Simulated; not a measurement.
These are the eigenvalues of the occupied orbitals of an atom or ion with whole-number occupations (eV). Calculated with a radial shooting solver on a logarithmic mesh with Libxc functionals: scalar-relativistic Kohn-Sham, PBEsol, spin-polarised, spherical densities, finite nucleus; Fermi nuclear charge, rms radius of each element as measured or else 0.836 A^(1/3) + 0.57 fm.

orbital  eigenvalue
1s down   -201771.4
1s up     -201771.4
2s up     -41455.66
2s down   -41455.66
2p up     -30735.52
2p down   -30735.52
3s up     -11166.19
3s down   -11166.19
3p up     -8314.183
3p down   -8314.182
3d up     -6646.635
3d down   -6646.634
4s up     -3224.060
4s down   -3224.058
4p up     -2302.103
4p down   -2302.101
4d up     -1668.401
4d down   -1668.399
4f up     -1088.915
4f down   -1088.914
5s up     -857.5011
5s down   -857.4976
5p up     -548.9228
5p down   -548.9198
5d up     -316.4892
5d down   -316.4861
6s up     -169.1155
6s down   -169.1052
5f up     -105.0176
5f down   -105.0127
6p up      -84.1992
6p down    -84.1844
6d up      -23.6941
6d down    -23.6673
7s up      -21.5220
7s down    -21.4492
7d up       -1.3403

Which element is it, and in what charge state? The configuration may be excited. Open shells, if any, are filled with parallel spins first.

Answer. Z = 114, flerovium, charge 0: Fl in [Rn] 5f14 6d10 7s2 7d2. The list shows which subshells hold electrons but not how many an open one holds; the 1s level, -7415 hartree, gives Z - s = 121.8 by -(Z - s)^2/2, which with screening and relativity narrows Z to a few neighbours, and the depths of the outer levels then fix element, charge and occupations together.

The run behind this took 0.53 s of wall time on one thread (processor not recorded).
